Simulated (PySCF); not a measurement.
H3BN (SMILES B=[NH2+]), charge +1, singlet, at a GFN2-xTB geometry.

Here is a job for PySCF.
```python
from pyscf import gto, scf, cc

mol = gto.M(
    atom='''
B     0.72191147   -0.07271956    0.28604142
N    -0.47574358    0.04792259   -0.18850285
H     1.78645177   -0.17995280    0.70784191
H    -0.95409398    0.93158201   -0.39777808
H    -1.11171008   -0.72348951   -0.42075099
''',
    basis='6-31g',
    charge=1,
    verbose=5,
)

mf = scf.RHF(mol)
mf.kernel()

mycc = cc.CCSD(mf)
mycc.kernel()
print('E(CCSD) = %.10f' % mycc.e_tot)
```

### Question
What SCF-reference HOMO-LUMO gap does CCSD/6-31G in PySCF give?

### Answer
15.75 eV

### Question
What is the computed nuclear repulsion energy (CCSD/6-31G)?

### Answer
28.5586 Eh
